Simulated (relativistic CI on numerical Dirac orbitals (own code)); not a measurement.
## Energy levels of Hs66+

Computed by Dirac-Coulomb-Breit CI, KLI orbitals optimised for each configuration, QED by a radiative potential, unscaled Slater integrals (own radial code, finite nucleus).

Configuration list (outside the closed core [Ar] 3d10): 4s²4p⁶4d⁶, 4s²4p⁶4d⁵4f, 4s²4p⁵4d⁷, 4s²4p⁴4d⁸, 4s4p⁶4d⁷, 4s4p⁶4d⁶4f, 4p⁶4d⁸, 4s²4p⁶4d⁵5s, 4s4p⁵4d⁸, 4s²4p⁶4d⁵5d, 4s²4p⁴4d⁷5s, 4s²4p⁶4d⁴5s², 4s²4p⁶4d⁵6s, 4s4p⁶4d⁶5s, 4s4p⁶4d⁵5s², 4p⁶4d⁷5s. Levels of other configurations are missing.

The lowest level is 4s²4p⁶4d⁶ ³F4, with 43 % of that term; Hund's rules for 4s²4p⁶4d⁶ give ⁵D with J = 4, of which the calculation keeps J, while another term leads.

```tsv
No.	Configuration	Term	J	E (eV)	%	Landé g	jj configuration (%)
1	4s²4p⁶4d⁶	³F	4	0.000	43	1.206	4d5/2^2 (100)
2	4s²4p⁶4d⁶	³P	2	5.209	35	1.218	4d5/2^2 (99)
3	4s²4p⁶4d⁶	³P	0	18.688	59		4d5/2^2 (99)
4	4s²4p⁶4d⁶	⁵D	3	124.205	52	1.296	4d3/2^3 4d5/2^3 (100)
5	4s²4p⁶4d⁶	⁵D	4	124.611	47	1.185	4d3/2^3 4d5/2^3 (100)
6	4s²4p⁶4d⁶	⁵D	1	127.337	39	1.202	4d3/2^3 4d5/2^3 (100)
7	4s²4p⁶4d⁶	³G	5	130.591	63	1.127	4d3/2^3 4d5/2^3 (100)
8	4s²4p⁶4d⁶	³H	6	131.052	62	1.092	4d3/2^3 4d5/2^3 (100)
9	4s²4p⁶4d⁶	³F	2	134.822	46	1.012	4d3/2^3 4d5/2^3 (99)
10	4s²4p⁶4d⁶	³D	3	136.247	35	1.074	4d3/2^3 4d5/2^3 (100)
11	4s²4p⁶4d⁶	³P	0	141.376	52		4d3/2^3 4d5/2^3 (98)
12	4s²4p⁶4d⁶	³P	1	145.764	75	1.289	4d3/2^3 4d5/2^3 (100)
13	4s²4p⁶4d⁶	¹G	4	146.165	51	1.051	4d3/2^3 4d5/2^3 (99)
14	4s²4p⁶4d⁶	³F	3	146.784	58	1.052	4d3/2^3 4d5/2^3 (100)
15	4s²4p⁶4d⁶	¹D	2	146.989	32	1.114	4d3/2^3 4d5/2^3 (99)
16	4s²4p⁶4d⁶	⁵D	2	251.783	66	1.408	4d3/2^2 4d5/2^4 (100)
17	4s²4p⁶4d⁶	⁵D	0	253.194	67		4d3/2^2 4d5/2^4 (100)
18	4s²4p⁶4d⁶	³H	4	256.051	42	1.107	4d3/2^2 4d5/2^4 (100)
19	4s²4p⁶4d⁶	⁵D	3	257.560	38	1.199	4d3/2^2 4d5/2^4 (99)
20	4s²4p⁶4d⁶	³H	5	259.551	63	1.083	4d3/2^2 4d5/2^4 (100)
21	4s²4p⁶4d⁶	¹I	6	262.204	62	1.051	4d3/2^2 4d5/2^4 (100)
22	4s²4p⁶4d⁶	³F	3	263.959	44	0.994	4d3/2^2 4d5/2^4 (100)
23	4s²4p⁶4d⁶	³D	1	263.985	51	0.975	4d3/2^2 4d5/2^4 (99)
24	4s²4p⁶4d⁶	¹G	4	266.430	46	1.036	4d3/2^2 4d5/2^4 (100)
25	4s²4p⁶4d⁶	³F	2	267.064	35	1.050	4d3/2^2 4d5/2^4 (99)
26	4s²4p⁶4d⁶	³F	2	274.948	62	0.906	4d3/2^2 4d5/2^4 (100)
27	4s²4p⁶4d⁶	³F	4	278.927	62	1.153	4d3/2^2 4d5/2^4 (100)
28	4s²4p⁶4d⁶	¹D	2	289.425	70	1.041	4d3/2^2 4d5/2^4 (99)
29	4s²4p⁶4d⁶	¹S	0	301.643	76		4d3/2^2 4d5/2^4 (99)
30	4d⁵(2F)4f	³H°	4	348.485	22	1.021	4d5/2 4f5/2 (99)
31	4d⁵(2F)4f	³G°	3	350.967	21	1.041	4d5/2 4f5/2 (99)
32	4d⁵(2F)4f	³F°	2	353.673	25	1.008	4d5/2 4f5/2 (99)
33	4d⁵(2D)4f	³H°	5	357.556	19	1.043	4d5/2 4f5/2 (97)
34	4d⁵(2D)4f	³D°	1	359.550	26	1.065	4d5/2 4f5/2 (98)
35	4d⁵(2D)4f	³P°	0	361.181	47		4d5/2 4f5/2 (99)
36	4s²4p⁶4d⁶	³P	1	384.107	55	1.490	4d3/2 4d5/2^5 (100)
37	4s²4p⁶4d⁶	¹G	4	393.101	32	1.032	4d3/2 4d5/2^5 (100)
38	4d⁵(2D)4f	³F°	4	394.895	27	1.170	4d5/2 4f7/2 (95)
39	4s²4p⁶4d⁶	¹D	2	396.477	25	1.158	4d3/2 4d5/2^5 (99)
40	4d⁵(2D)4f	³H°	6	396.966	31	1.176	4d5/2 4f7/2 (98)
41	4s²4p⁶4d⁶	³F	3	398.235	35	1.065	4d3/2 4d5/2^5 (100)
42	4d⁵(2F)4f	³D°	2	401.186	22	1.183	4d5/2 4f7/2 (87)
43	4d⁵(2D)4f	³G°	5	406.417	23	1.152	4d5/2 4f7/2 (80)
44	4d⁵(2F)4f	³F°	3	408.643	18	1.152	4d5/2 4f7/2 (85)
45	4d⁵(4P)4f	³D°	1	421.668	29	1.038	4d5/2 4f7/2 (91)
```

Energies count from the lowest computed level; ° marks odd parity. Percentages are summed over parent terms; the parents shown are those of the largest component, closed shells are left out there. Filled j subshells are mostly left out of the jj labels.

The mean weight of the leading LS term, summed over parents, in these 45 levels is 44 %, and that of the leading jj configuration (from the same eigenvectors) 98 %, so jj coupling describes them better and the LS labels are nominal.

At this charge energies of transitions that change n are usually good to better than 1 %, and those within a shell (Δn = 0) to a few per cent.

LS names give the leading component of a level, which can be under half, so a name can repeat, a term be missing and a line seem to break the LS rules.

Timing: the run behind this took 2.5 s of wall time on one thread (processor not recorded).
